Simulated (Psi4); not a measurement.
Psi4 was given this input:
```
memory 2 GB

molecule mol {
0 2
  O    -0.262395    1.207920   -0.014006
  C    -0.414676    0.016799    0.000615
  N     0.434856   -0.993775    0.011091
  H     0.095012   -1.939934    0.023137
  H     1.448207   -0.867797    0.007580
}

set basis aug-cc-pvdz
set reference uhf
set freeze_core true

energy('ccsd')
print_variables()
```

What does this run give for the SCF-reference <S^2>, nuclear repulsion energy, total energy, number of basis functions, coupled-cluster correlation energy (without the perturbative part), MP2 correlation energy?


```
Quantity                                                                   Value
------------------------------------------------------------------  ------------
SCF-reference <S^2>                                                        0.762
nuclear repulsion energy                                              64.4542 Eh
total energy                                                        -168.8354 Eh
number of basis functions                                                     87
coupled-cluster correlation energy (without the perturbative part)    -0.4983 Eh
MP2 correlation energy                                                -0.4839 Eh
```

These values belong to the state on which the SCF converged, which isn't shown to be the lowest.

Roughly what does it cost on one core?

very roughly 90 core-seconds.
